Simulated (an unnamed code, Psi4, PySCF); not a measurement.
C6H7N, charge +1, doublet (typed; the unrestricted solution is spin-contaminated), geometry from GFN2-xTB (a state made from the parent by changing its charge; the spin is typed, not shown lowest). Base run: CCSD(T)/STO-3G (PySCF).

Input for PySCF:
```python
from pyscf import gto, scf, cc

mol = gto.Mole()
mol.atom = '''
    N     2.24411395   -0.28895248    0.14635090
    C     0.93211358   -0.12001910    0.06078820
    C     0.32522718    1.08739034    0.52467579
    C    -1.03079922    1.25059773    0.43116173
    C    -1.82871119    0.23546515   -0.11926022
    C    -1.24912091   -0.95703484   -0.57984774
    C     0.10468008   -1.14274527   -0.49663919
    H     2.68392774   -1.14050543   -0.17937025
    H     2.83917703    0.42934956    0.53956200
    H     0.95089633    1.85997375    0.94584035
    H    -1.49248941    2.16122649    0.78053840
    H    -2.89732765    0.37306038   -0.18895052
    H    -1.87704784   -1.72736433   -1.00028428
    H     0.56372906   -2.05499716   -0.84706338
'''
mol.basis = 'sto-3g'
mol.charge = 1
mol.spin = 1
mol.verbose = 3
mol.build()

mf = scf.UHF(mol)
mf.kernel()

mycc = cc.CCSD(mf)
mycc.kernel()
et = mycc.ccsd_t()
print('E(CCSD(T)) = %.10f' % (mycc.e_tot + et))
```

The same geometry, method and basis name were run in the unnamed code and Psi4 and PySCF, at each program's defaults and at the settings that a row names. The base is PySCF at its defaults. Differences at the defaults can come from grids, fitting, cores and function types together.

```csv
code and settings,ΔE vs base (µEh),basis functions,E (Eh),SCF cycles
"PySCF, defaults (exact integrals, spherical functions, all electrons correlated)",0.0,42,-282.51122,16
"Psi4, defaults (exact integrals, spherical functions, all electrons correlated)",0.2,42,-282.51122,19
"unnamed code, defaults (factorised integrals, spherical functions, frozen core)",2837,42,-282.50838,-
"PySCF, frozen core",2801,42,-282.50842,16
"Psi4, exact integrals, spherical functions, frozen core",2802,42,-282.50842,19
"unnamed code, high accuracy, frozen core",2802,42,-282.50842,-
```

Open shells are given as the SCF converged; they aren't shown to be the lowest states, and a large step between rows can be another state.
